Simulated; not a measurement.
Two isomers of C3H9BSi: A = `BC(=C)[SiH2]C`, B = `CB/C=C/[SiH3]`.

Program: an electronic-structure code. Geometries: PBE0-D4/def2-TZVP. ΔE: electronic, gas phase. CCSD(T)/CBS is the MP2 limit (def2-TZVPP, def2-QZVPP) plus CCSD(T) − MP2 in def2-TZVPP, frozen cores. Functionals use def2-TZVPP. B3LYP here is the variant with VWN-RPA as its local correlation; programs differ in this. One conformer a species, not always the lowest.

(1) Which is lower in electronic energy at CCSD(T)/CBS, and by how much? (Best estimate.)

(2) Give E(B) − E(A) in kcal/mol with MP2/def2-TZVPP, CCSD/def2-TZVPP, B2PLYP, B3LYP, ωB97M-V, PBE0-D4, CCSD(T)/def2-TZVPP. (Best estimate.)

Largest T1 diagnostic: 0.011.

Results:

(1) Computed: B, by 0.5 kcal/mol.

(2) The program gave: MP2/def2-TZVPP 0.2, CCSD/def2-TZVPP -0.7, B2PLYP -1.1, B3LYP -2.0, ωB97M-V -0.6, PBE0-D4 -1.3, CCSD(T)/def2-TZVPP -0.6. The order is the other way round with MP2/def2-TZVPP.

The D4 term adds +0.9 kcal/mol with B3LYP and +0.5 kcal/mol with PBE0; it sums over pairs of atoms, weighted by their polarisabilities, and B3LYP, whose exchange is more repulsive, gets the larger term.

Wall times of runs on species here (14 atoms): PBE0-D4/def2-TZVPP single point (2 runs), 5.5 to 6 s each; PBE0-D4/def2-TZVP vibrational analysis, 5.9 min. They ran on 4 threads of Arm Neoverse V1 (where recorded). Some hosts were shared, so the times are rough. The program was a development build.
